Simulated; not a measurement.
Values are calculated unless marked as measured or tabulated.
Ar, configuration [Ar] (the NIST ground configuration).

Level of theory: non-relativistic Kohn-Sham, LDA (Slater exchange, Perdew-Wang correlation), spin-unpolarised, spherical densities, point nucleus (a radial shooting solver on a logarithmic mesh with Libxc functionals).

Energy parts (Ry):
part                       energy
total                 -1051.87959
kinetic                1049.93444
electron-nucleus      -2506.24913
Hartree                 462.90588
exchange-correlation    -58.47077

Orbitals (lengths in bohr, moments of r in powers of bohr):
orbital  occ.  eigenvalue (Ry)      <r>   <1/r>    <r^2>
1s          2        -227.6003  0.08642   17.50  0.01003
2s          2        -21.58802   0.4179   3.512   0.2073
2p          6        -16.88657   0.3782   3.439   0.1778
3s          2         -1.76650    1.414  0.9862    2.333
3p          6         -0.76444    1.666  0.8303    3.355

The highest occupied level is 3p at -10.401 eV. The electron density at the nucleus is 3819 e/bohr^3. Summed over all electrons, <r^2> = 26.30 bohr^2, which gives a Langevin (diamagnetic) susceptibility term of -20.8 x 10^-6 cm^3/mol.

Run on one thread of a shared host, so times are rough (Arm Neoverse V2): 0.05 s of CPU time, 0.05 s wall, 14 iterations on 2597 mesh points.
